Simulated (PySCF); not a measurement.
Point-charge models of `Cl[Si](Cl)(Cl)C1=CC=CC=C1` against its computed dipole.

Coordinates (GFN2-xTB, Å) and charges (e) from the PBE0/pcSseg-1 density (PySCF):

```csv
atom,x,y,z,Mulliken,IAO,Hirshfeld,ESP-fitted
Cl1,3.110,-1.824,0.602,-0.2542,-0.2815,-0.1089,-0.0654
Si2,2.442,-0.037,-0.078,+1.0352,+1.0498,+0.3620,+0.0928
Cl3,3.094,0.222,-1.976,-0.2677,-0.2797,-0.0944,-0.0639
Cl4,3.208,1.429,1.086,-0.2675,-0.2796,-0.0944,-0.0644
C5,0.552,0.010,-0.026,-0.4075,-0.3039,-0.1079,+0.0560
C6,-0.122,0.449,1.113,-0.0544,-0.1305,-0.0443,-0.1251
C7,-1.504,0.458,1.162,-0.0652,-0.1479,-0.0418,-0.1741
C8,-2.241,0.028,0.072,-0.0728,-0.1350,-0.0343,-0.1019
C9,-1.588,-0.414,-1.066,-0.0653,-0.1479,-0.0418,-0.1700
C10,-0.206,-0.423,-1.114,-0.0541,-0.1305,-0.0443,-0.1124
H11,0.443,0.790,1.968,+0.0902,+0.1551,+0.0415,+0.1431
H12,-2.007,0.802,2.054,+0.0973,+0.1587,+0.0555,+0.1543
H13,-3.320,0.038,0.109,+0.0985,+0.1590,+0.0564,+0.1434
H14,-2.157,-0.753,-1.918,+0.0973,+0.1587,+0.0555,+0.1527
H15,0.293,-0.767,-2.008,+0.0902,+0.1552,+0.0414,+0.1350
```

Problem. Compute μ = Σ q r for each scheme (1 e·Å = 4.803 D) and compare with the dipole of the full density.

Solution. The full density gives (-2.66, 0.06, 0.08) D, 2.66 D in size; dipole vectors point from the negative to the positive end.

| scheme | μx | μy | μz | size (D) | share of the full size (%) | angle to the full dipole (°) |
| --- | --- | --- | --- | --- | --- | --- |
| Mulliken | -2.20 | -0.08 | 0.11 | 2.20 | 83 | 4 |
| IAO | -2.47 | 0.07 | 0.07 | 2.47 | 93 | 0 |
| Hirshfeld | -1.33 | 0.15 | -0.01 | 1.34 | 50 | 5 |
| ESP-fitted | -2.71 | 0.06 | 0.08 | 2.71 | 102 | 0 |

Problem. Which set comes closest?

Solution. Length of the difference vector: ESP-fitted 0.05 D, IAO 0.19 D, Mulliken 0.48 D, Hirshfeld 1.34 D. Closest: ESP-fitted. The schemes that divide the density aren't constrained to reproduce the dipole.

Problem. What is left for the Hirshfeld atoms' own dipoles?

Solution. The shares of the density sum to the whole, so what Σ q r misses lies in dipoles about the nuclei. The atomic dipoles sum to (-2.66, 0.06, 0.08) − (-1.33, 0.15, -0.01) = (-1.33, -0.09, 0.09) D, 1.34 D in size.

Problem. With the origin at the mean of the coordinates, (0.000, 0.001, -0.001) Å, which are the largest single terms, by size, of the Hirshfeld dipole along the direction of the full one?

Solution. Si2 -4.25, Cl1 +1.64, Cl3 +1.43, Cl4 +1.42, H13 +0.90 D; all 15 atoms together +1.33 D. The single terms depend on the origin, their sum doesn't.

Problem. Give the size of the full dipole in other units.

Solution. 2.66 D = 1.046 au = 0.554 e·Å = 8.87 × 10⁻³⁰ C·m.

Geometry: GFN2-xTB; no solvent, vibrations or thermal averaging.

The run behind these numbers computed NMR shieldings as well. Hardware: one thread of an x86-64 server, shared host. Cost: 48 s wall.

Conformer computed: `[Cl:1][Si:2]([Cl:3])([Cl:4])[c:5]1[cH:6][cH:7][cH:8][cH:9][cH:10]1`: Cl1–Si2–C5–C6 89°.
